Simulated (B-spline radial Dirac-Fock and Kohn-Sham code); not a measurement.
# X-ray scattering factor of Lr³⁺

System: the Lr³⁺ ion in the configuration [Rn] 5f14.

Level of theory: configuration-average Dirac-Fock orbitals; a radial B-spline solver. f₀ is the Fourier transform of the spherical electron density, S the Waller-Hartree incoherent function, and s = sin θ/λ. The electron scattering factor follows from the Mott-Bethe formula f_e = 0.023934 Å⁻¹·(Z − f₀)/s².

```tsv
s (Å⁻¹)	f₀	S	f_e (Å)
0	100.000	0.000	–
0.05	99.161	0.912	36.757
0.1	96.764	3.304	14.926
0.15	93.134	6.416	10.495
0.2	88.700	9.589	8.556
0.25	83.889	12.540	7.319
0.3	79.044	15.269	6.371
0.35	74.398	17.858	5.588
0.4	70.081	20.349	4.924
0.45	66.140	22.744	4.357
0.5	62.575	25.035	3.870
0.6	56.451	29.324	3.095
0.7	51.417	33.288	2.520
0.8	47.211	36.956	2.086
0.9	43.640	40.337	1.754
1	40.559	43.471	1.494
1.1	37.856	46.401	1.289
1.2	35.440	49.140	1.123
1.4	31.211	53.983	0.877
1.6	27.533	57.927	0.706
1.8	24.300	61.135	0.581
2	21.520	63.869	0.488
2.5	16.596	69.673	0.331
3	13.898	74.605	0.237
3.5	12.188	78.664	0.177
4	10.717	81.836	0.138
5	8.056	86.243	0.091
6	6.225	89.230	0.064
```

f₀ starts at the number of electrons, 100, and has fallen to half at s ≈ 0.73 Å⁻¹. The sum of ⟨r²⟩ over the electrons is 46.13 bohr². For an ion f_e diverges as s goes to zero, because of the net charge.

Values without a named source are computed, but for edge energies of neutral atoms, which are taken from tables.
